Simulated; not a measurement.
Consider the redistribution: `F[SiH2]S[SiH2]Cl` + `[ZnH][O][GeH3]` → `F[SiH2][O][ZnH]` + `Cl[SiH2][S][GeH3]`.

Gas-phase electronic energies from the program, PBE0-D4/def2-TZVP geometries. CCSD(T)/CBS adds triple-zeta CCSD(T) − MP2 to the extrapolated MP2 energy (def2 sets, frozen cores). Functionals use def2-TZVPP. For Ge outer-core shells are correlated without core-valence functions, which leaves a few kJ/mol of doubt a bond. Scalar relativity is left out up to krypton. One conformer a species, not always the lowest.

**Question.** Is it downhill or uphill in electronic energy at CCSD(T)/CBS, and by how much? (Best estimate.)

**Answer.** Computed: Downhill: ΔE = -21.9 kcal/mol.

**Question.** What do these levels give: PBE-D4, r2SCAN-D4, PBE0-D4, B2PLYP, r2SCAN, PBE0, HF/def2-TZVPP, MP2/def2-TZVPP, CCSD/def2-TZVPP, CCSD(T)/def2-TZVPP, HF/CBS(def2), MP2/CBS(def2)? (Best estimate.)

**Answer.** Computed: PBE-D4 -19.0, r2SCAN-D4 -20.6, PBE0-D4 -20.8, B2PLYP -21.3, r2SCAN -20.7, PBE0 -21.0, HF/def2-TZVPP -24.4, MP2/def2-TZVPP -21.4, CCSD/def2-TZVPP -22.4, CCSD(T)/def2-TZVPP -21.7, HF/CBS(def2) -24.5, MP2/CBS(def2) -21.5 kcal/mol.

Largest T1 diagnostic among the species: 0.016.

From PBE to PBE0 (25 % exact exchange), in def2-TZVPP and without D4, ΔE moves by −1.8 kcal/mol. In def2-TZVPP, CCSD(T) changes the Hartree–Fock value by +2.7 kcal/mol (the triples alone add +0.7 kcal/mol) and MP2 by +3.1 kcal/mol.

Wall times of runs on species here (7 to 9 atoms): PBE-D4/def2-TZVPP single point (4 runs), 1.9 to 6 s each; PBE0-D4/def2-TZVP vibrational analysis (3 runs), 86 s to 1.9 min each. They ran on 2 to 4 threads of various AMD EPYC and Intel Xeon processors (where recorded). Some hosts were shared, so the times are rough. The program was a development build.
